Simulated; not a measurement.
Reactions of C₂H₄F₃N, SMILES `CNC(F)(F)F`.

Isolated molecules relaxed with PBE0-D4/def2-TZVP; ΔE leaves out vibrations. CCSD(T)/CBS adds triple-zeta CCSD(T) − MP2 to the extrapolated MP2 energy (def2 sets, frozen cores). This one scheme is used for every species, atoms too. Functionals use def2-TZVPP. No spin–orbit coupling; open shells (•) take unrestricted orbitals. Spin–orbit coupling would lower the free atoms: a little for C, F. One conformer a species, not always the lowest.

| reaction | r2SCAN-D4 (kcal/mol) | B2PLYP (kcal/mol) | HF/CBS(def2) (kcal/mol) | PBE0-D4 (kcal/mol) |
| --- | --- | --- | --- | --- |
| `CNC(F)(F)F` + H₂O → `CNC(O)(F)F` + H–F | 0.0 | -0.5 | 1.1 | -0.9 |
| `CNC(F)(F)F` + `OB(O)S` → `OB(O)SC(F)(F)F` + CH₃NH₂ | 11.3 | 12.1 | 16.6 | 11.7 |
| `CNC(F)(F)F` → 2 C• + 3 F• + 4 H• + N• | 928.3 | 915.1 | 635.9 | 930.8 |
| `CNC(F)(F)F` + H₂O → `OC(F)(F)F` + CH₃NH₂ | 3.1 | 3.1 | 0.7 | 3.2 |
| `CNC(F)(F)F` → `F[C](F)F`• + `C[NH]`• | 96.5 | 99.5 | 71.6 | 100.7 |

Task: Give the CCSD(T)/CBS values in the same order. (Best estimate.)

Result: the program gave: -1.6, 11.7, 924.1, 4.8, 105.9 kcal/mol.

Largest T1 diagnostic: 0.014, for `F[C](F)F`•.

Wall-clock times of runs on species here: PBE0-D4/def2-TZVP vibrational analysis (9 runs), 0.8 s to 2.9 min each. They ran on 2 to 4 threads of Intel Xeon Platinum 8259CL (where recorded). Some shared hosts; development build.
